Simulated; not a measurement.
```yaml
crystal:
  periodic: [false, false, false]
  atoms:
    - {symbol: Pt, position_ang: [-0.854103, -0.992102, -0.548818]}
    - {symbol: P, position_ang: [1.484449, -0.906749, -0.531914]}
    - {symbol: C, position_ang: [2.390332, -1.647093, 0.904667]}
    - {symbol: C, position_ang: [2.527593, -1.467666, -1.951937]}
    - {symbol: C, position_ang: [1.951963, 0.909382, -0.408853]}
    - {symbol: C, position_ang: [0.983798, 1.655654, 0.515501]}
    - {symbol: P, position_ang: [-0.793815, 1.218070, 0.122883]}
    - {symbol: C, position_ang: [-1.306727, 2.479269, -1.122864]}
    - {symbol: C, position_ang: [-1.705614, 1.746262, 1.636583]}
    - {symbol: H, position_ang: [3.480334, -1.444507, 0.864470]}
    - {symbol: H, position_ang: [2.219338, -2.741759, 0.909723]}
    - {symbol: H, position_ang: [1.972500, -1.241696, 1.847040]}
    - {symbol: H, position_ang: [3.597909, -1.202366, -1.816987]}
    - {symbol: H, position_ang: [2.139709, -1.007685, -2.881476]}
    - {symbol: H, position_ang: [2.432930, -2.566897, -2.050867]}
    - {symbol: H, position_ang: [1.896809, 1.314296, -1.441920]}
    - {symbol: H, position_ang: [3.004513, 1.017938, -0.068471]}
    - {symbol: H, position_ang: [1.130012, 2.756650, 0.466274]}
    - {symbol: H, position_ang: [1.143625, 1.353284, 1.573114]}
    - {symbol: H, position_ang: [-1.206473, 3.517109, -0.740384]}
    - {symbol: H, position_ang: [-0.689856, 2.352130, -2.033707]}
    - {symbol: H, position_ang: [-2.361724, 2.285062, -1.400861]}
    - {symbol: H, position_ang: [-1.491649, 2.799056, 1.916457]}
    - {symbol: H, position_ang: [-2.791435, 1.630395, 1.448660]}
    - {symbol: H, position_ang: [-1.430027, 1.072305, 2.471093]}
    - {symbol: C, position_ang: [-2.913961, -1.163263, -1.017723]}
    - {symbol: H, position_ang: [-3.575122, -0.840532, -0.184304]}
    - {symbol: H, position_ang: [-3.135638, -2.232983, -1.226798]}
    - {symbol: H, position_ang: [-3.184301, -0.578966, -1.923774]}
    - {symbol: C, position_ang: [-1.182387, -1.888194, 1.431726]}
    - {symbol: H, position_ang: [-1.055699, -2.981727, 1.287209]}
    - {symbol: H, position_ang: [-2.217993, -1.670421, 1.761032]}
    - {symbol: H, position_ang: [-0.459293, -1.532258, 2.195226]}
basis:
  gaussian: {orbitals: def2-TZVP, initial_orbitals: start.molden}
magnetization: {spin_polarized: true, initial_magnetization: 2}
hamiltonian: {xc: pbe0, dispersion: d4}
scf: {omitted_lower_state_checks: [starts]}
output: {orbitals: {seedname: orbitals}}
```

The file start.molden holds the orbitals of an earlier run on this structure, at another level or in another basis.

```sh
$ dft run in.yaml --threads 6 --pin off --events-out ev --progress --plain --max-ram 7833MiB
```

Task: Does this run fit into the memory that it is given?

Result: No. It has 494 basis functions, and the program plans for 8.33 GiB where 7.64 GiB are given.

The PBE0-D4/def2-TZVP single point behind this (33 atoms in its input) lasted 9.5 s of wall time on 6 threads of Intel Xeon at 2.7 GHz. The host was shared, and the program was a development build.
